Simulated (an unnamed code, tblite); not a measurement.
Removing an electron: Cu(acnac)(C3H6) (C8H14CuNO). Charge 0, multiplicity 1. Geometry: PBE-D4/def2-SVP. The unnamed code, gas phase; energy differences of separate SCF runs; the oxidised species was run as a doublet alone.

```xyz
25

Cu   -0.078    0.157   -1.099
O     0.471   -1.625   -0.546
C     0.814   -1.886    0.664
C     1.189   -3.334    0.941
C     0.864   -0.972    1.737
C     0.548    0.413    1.689
C     0.709    1.201    2.974
N     0.140    1.039    0.591
H     2.187   -3.407    1.419
H     0.460   -3.803    1.634
H     1.194   -3.901   -0.008
H     1.184   -1.369    2.712
H     0.190    0.700    3.816
H     0.306    2.229    2.878
H     1.781    1.274    3.254
H    -0.031    2.037    0.750
C    -0.571    0.103   -3.041
C    -0.764    1.398   -2.525
C    -2.114    1.964   -2.160
H    -1.426   -0.582   -3.176
H     0.343   -0.151   -3.603
H     0.037    2.144   -2.691
H    -2.065    2.605   -1.256
H    -2.509    2.599   -2.984
H    -2.857    1.164   -1.969
```

The xTB rows come from tblite. HOMO above LUMO, or a gap near zero within one spin, warns that the state may not be the lowest or that an electron is smeared out.

| level | −HOMO (eV) | vertical IE (eV) | −LUMO (eV) | HOMO–LUMO gap (eV) | remarks |
| --- | --- | --- | --- | --- | --- |
| GFN2-xTB | 9.22 | 11.96 | 6.57 | 2.66 | – |
| PBE-D4/def2-TZVP | 4.74 | 7.31 | 1.41 | 3.33 | gap within one spin near zero (+1 doublet) |
| BLYP-D4/def2-TZVP | 4.59 | 7.22 | 1.27 | 3.33 | gap within one spin near zero (+1 doublet) |

Estimate the rows for GFN1-xTB, PBE0-D4/def2-TZVP.


```csv
level,−HOMO (eV),vertical IE (eV),−LUMO (eV),HOMO–LUMO gap (eV)
GFN1-xTB,10.41,12.78,7.42,2.98
PBE0-D4/def2-TZVP,5.72,7.34,0.45,5.26
```

Relaxing the oxidised species (PBE-D4/def2-SVP) changes its energy by -0.20 eV at PBE-D4/def2-TZVP, so the adiabatic ionisation energy to this nearest minimum is 7.11 eV. At PBE0-D4/def2-TZVP it is 7.20 eV.    Raw xTB energy differences between charge states are shifted by several eV; the methods need an empirical correction for them.

Wall-clock times with 25 atoms in the input: PBE-D4/def2-TZVP single point in the unnamed code (3 runs), 11 to 48 s each on 4 threads; BLYP-D4/def2-TZVP single point in the unnamed code (2 runs), 9 to 50 s each on 4 threads; PBE0-D4/def2-TZVP single point in the unnamed code (2 runs), 18 to 48 s each on 4 threads. They ran on Arm Neoverse V2. The hosts were shared, and the unnamed code was a development build.
